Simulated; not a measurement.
The numbers below are computed, except where a source is named.
All-electron atom: Rh+ in [Ar] 3d10 4s2 4p5 4d9 (not the ground configuration). Level of theory: scalar-relativistic Kohn-Sham, BLYP, spin-polarised, spherical densities, finite nucleus; open shells are filled with parallel spins first (spin-orbit coupling, left out, can overturn this in heavy ions); Fermi nuclear charge, rms radius 4.4945 fm (a radial shooting solver on a logarithmic mesh with Libxc functionals).

Normalised radial functions P(r) = r R(r), r in bohr:

r	4s up	4d down
0.003759	0.1277	0.0000
0.004307	0.1414	0.0001
0.004934	0.1558	0.0001
0.005653	0.1708	0.0001
0.006477	0.1863	0.0002
0.007361	0.2008	0.0003
0.008434	0.2158	0.0004
0.009662	0.2297	0.0006
0.01107	0.2417	0.0009
0.01268	0.2508	0.0013
0.01453	0.2558	0.0019
0.01665	0.2552	0.0028
0.01907	0.2475	0.0040
0.02185	0.2309	0.0058
0.02483	0.2058	0.0081
0.02845	0.1677	0.0115
0.0326	0.1167	0.0162
0.03735	0.0528	0.0226
0.04279	-0.0231	0.0314
0.04902	-0.1082	0.0431
0.05616	-0.1976	0.0586
0.06434	-0.2842	0.0786
0.07372	-0.3585	0.1038
0.08378	-0.4071	0.1330
0.09599	-0.4245	0.1698
0.11	-0.3959	0.2123
0.126	-0.3141	0.2591
0.1444	-0.1784	0.3076
0.1654	0.0025	0.3539
0.1895	0.2089	0.3923
0.2171	0.4105	0.4161
0.2487	0.5702	0.4177
0.2827	0.6481	0.3925
0.3238	0.6251	0.3319
0.371	0.4796	0.2341
0.4251	0.2205	0.1005
0.487	-0.1189	-0.0621
0.5579	-0.4854	-0.2421
0.6392	-0.8175	-0.4239
0.7323	-1.0596	-0.5900
0.839	-1.1754	-0.7240
0.9536	-1.1609	-0.8090
1.093	-1.0345	-0.8496
1.252	-0.8361	-0.8409
1.434	-0.6145	-0.7910
1.643	-0.4106	-0.7113
1.882	-0.2485	-0.6136
2.157	-0.1353	-0.5084
2.471	-0.0657	-0.4043
2.831	-0.0281	-0.3075
3.217	-0.0111	-0.2274
3.686	-0.0035	-0.1563
4.223	-0.0009	-0.1006
4.838	-0.0002	-0.0599
5.543	0.0000	-0.0325

4s up: eigenvalue -92.497 eV, 3 radial nodes at r = 0.0411, 0.165, 0.465 bohr, <r> = 0.976 bohr, 90 % of the charge inside 1.42 bohr. 4d down: eigenvalue -13.636 eV, 1 radial node at r = 0.463 bohr, <r> = 1.54 bohr, 90 % of the charge inside 2.50 bohr.

The run behind this took 0.28 s on one thread (processor not recorded).
